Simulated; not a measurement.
Species: V3+. Configuration: [Ne] 3s1 3p6 3d3 (not the ground configuration). Calculated with a radial shooting solver on a logarithmic mesh with Libxc functionals: non-relativistic Kohn-Sham, LDA (Slater exchange, VWN5 correlation), spin-polarised, spherical densities, point nucleus; open shells are filled with parallel spins first.

Normalised radial functions P(r) = r R(r), r in bohr:

r,3s down,3p up,3p down
0.006479,0.1345,0.0054,0.0054
0.009287,0.1801,0.0108,0.0107
0.01331,0.2339,0.0211,0.0209
0.01908,0.2895,0.0407,0.0402
0.02757,0.3328,0.0771,0.0762
0.03951,0.3342,0.1384,0.1368
0.05664,0.2560,0.2344,0.2316
0.08118,0.0629,0.3652,0.3609
0.1173,-0.2431,0.5055,0.4994
0.1681,-0.5329,0.5689,0.5615
0.241,-0.5821,0.4346,0.4275
0.3454,-0.1887,0.0165,0.0129
0.499,0.5537,-0.5978,-0.5940
0.7153,1.0961,-1.0374,-1.0272
1.025,1.0321,-1.0081,-1.0042
1.469,0.5560,-0.6073,-0.6169
2.123,0.1563,-0.2072,-0.2191
3.043,0.0201,-0.0352,-0.0399
4.362,0.0008,-0.0022,-0.0028

3s down (empty): eigenvalue -100.70 eV, 2 radial nodes at r = 0.0884, 0.383 bohr, <r> = 0.947 bohr, 90 % of the charge inside 1.42 bohr. 3p up: eigenvalue -80.272 eV, 1 radial node at r = 0.349 bohr, <r> = 0.988 bohr, 90 % of the charge inside 1.51 bohr. 3p down: eigenvalue -75.547 eV, 1 radial node at r = 0.348 bohr, <r> = 0.999 bohr, 90 % of the charge inside 1.53 bohr.

Cost: the calculation behind this took 0.16 s on one thread (processor not recorded).
